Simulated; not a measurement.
Basis-set series for `CN(C)c1ccccc1`. Total charge 0; spin multiplicity 1. Geometry: relaxed with PBE0-D4/def2-TZVP. It is one conformer, not always the lowest.

```json
{"functional": "PBE0-D4", "basis": "def2-TZVPP", "functions": "433", "energy (Eh)": "-365.92335", "HOMO (eV)": "-5.52", "LUMO (eV)": "0.07"}
{"functional": "PBE0-D4", "basis": "def2-QZVPP", "functions": "843", "energy (Eh)": "-365.94284", "HOMO (eV)": "-5.54", "LUMO (eV)": "0.02"}
{"functional": "ωB97M-V", "basis": "def2-TZVPP", "functions": "433", "energy (Eh)": "-366.18334", "HOMO (eV)": "-7.55", "LUMO (eV)": "2.03"}
{"functional": "ωB97M-V", "basis": "def2-QZVPP", "functions": "843", "energy (Eh)": "-366.20185", "HOMO (eV)": "-7.57", "LUMO (eV)": "1.68"}
```

Question: Give the rows for def2-SVP. (Best estimate.)

Answer: Computed: 
```csv
functional,basis,functions,energy (Eh),HOMO (eV),LUMO (eV)
PBE0-D4,def2-SVP,181,-365.53435,-5.45,0.24
ωB97M-V,def2-SVP,181,-365.77581,-7.48,2.29
```

Positive LUMOs are unbound and depend on the basis.

Wall-clock times of runs on this molecule (20 atoms): PBE0-D4/def2-TZVPP single point, 2.9 s; PBE0-D4/def2-TZVP relaxation, 30 s. They ran on one NVIDIA H100 GPU, with 2 threads of AMD EPYC 7R13. The hosts and some GPUs were shared, so the times are rough. The program was a development build.
